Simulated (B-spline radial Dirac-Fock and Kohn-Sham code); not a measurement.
# Magnetic form factor of the 4f shell of Cf⁴⁷⁺

System: Cf⁴⁷⁺, [Kr] 4d10 4f5.

Input file task.json (cfg lists n, l and occupation; rrms is the nuclear radius in fm):

```json
{"items": [{
  "Z": 98,
  "q": 47,
  "cfg": [[1, 0, 2], [2, 0, 2], [2, 1, 6], [3, 0, 2], [3, 1, 6], [3, 2, 10], [4, 0, 2], [4, 1, 6], [4, 2, 10], [4, 3, 5]],
  "A": 251,
  "rrms": 5.8435,
  "do": ["scatter"],
  "s": [0.0, 0.05, 0.1, 0.15, 0.2, 0.25, 0.3, 0.35, 0.4, 0.45, 0.5, 0.6, 0.7, 0.8, 0.9, 1.0, 1.1, 1.2, 1.4, 1.6, 1.8, 2.0, 2.5, 3.0, 3.5, 4.0, 5.0, 6.0],
  "pz": [0, 0.1, 0.14, 0.19, 0.27, 0.38, 0.52, 0.73, 1.0, 1.4, 2.0, 2.7, 3.8, 5.3, 7.4, 10.0, 14.0, 20.0, 28.0, 39.0, 54.0],
  "hv_scatter": [1000, 5000, 8047.8, 10000, 20000, 50000, 100000, 1000000]
}]}
```

Command: `python xray_run.py task.json out`

Model: Dirac-Fock orbitals of the configuration average with a finite nucleus. Program: an atomic code on a B-spline grid. ⟨j_K⟩ is the integral of the 4f radial density with the spherical Bessel function j_K(4πsr), s = sin θ/λ.

Hund's rules give S = 5/2, L = 5, J = 5/2 for 4f5, so g = 0.286, and the dipole approximation is F = ⟨j0⟩ + C₂⟨j2⟩ with C₂ = (2 − g)/g = 6.000.

```
s (Å⁻¹)    ⟨j0⟩    ⟨j2⟩    ⟨j4⟩    ⟨j6⟩  F (dipole)
      0  1.0000  0.0000  0.0000  0.0000      1.0000
   0.05  0.9984  0.0006  0.0000  0.0000      1.0023
    0.1  0.9935  0.0026  0.0000  0.0000      1.0090
   0.15  0.9855  0.0058  0.0000  0.0000      1.0202
    0.2  0.9744  0.0102  0.0000  0.0000      1.0356
   0.25  0.9602  0.0158  0.0001  0.0000      1.0549
    0.3  0.9432  0.0225  0.0002  0.0000      1.0779
   0.35  0.9234  0.0301  0.0004  0.0000      1.1042
    0.4  0.9011  0.0387  0.0006  0.0000      1.1334
   0.45  0.8765  0.0481  0.0010  0.0000      1.1651
    0.5  0.8497  0.0582  0.0014  0.0000      1.1986
    0.6  0.7905  0.0799  0.0028  0.0001      1.2697
    0.7  0.7255  0.1028  0.0050  0.0002      1.3422
    0.8  0.6566  0.1259  0.0081  0.0003      1.4123
    0.9  0.5858  0.1484  0.0121  0.0006      1.4759
      1  0.5148  0.1692  0.0171  0.0011      1.5297
    1.1  0.4453  0.1876  0.0231  0.0018      1.5711
    1.2  0.3786  0.2033  0.0300  0.0027      1.5982
    1.4  0.2579  0.2246  0.0460  0.0056      1.6054
    1.6  0.1585  0.2321  0.0633  0.0101      1.5512
```

Radial moments of the shell: ⟨r²⟩ = 0.08804, ⟨r⁴⟩ = 0.01228, ⟨r⁶⟩ = 0.002496 in powers of bohr.

Values without a named source are computed, but for edge energies of neutral atoms, which are taken from tables.
